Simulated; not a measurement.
Input: A basis named .json is the Basis Set Exchange file of that set.

Input:
```yaml
crystal:
  periodic: [false, false, false]
  atoms:
    - {symbol: Cu, position_ang: [-0.00000000, -0.00000000, -0.05354870]}
    - {symbol: H, position_ang: [0.00000000, 0.00000000, 1.55291225]}
basis:
  gaussian:
    orbitals: def2-QZVPP.json
hamiltonian:
  xc: {name: PBE0}
total_charge: -1
magnetization: {spin_polarized: true, initial_magnetization: 1}
```

Question: Which total energy does the run end on?

Answer: -1640.89592 Eh (PBE0/def2-QZVPP). The basis has 130 functions.
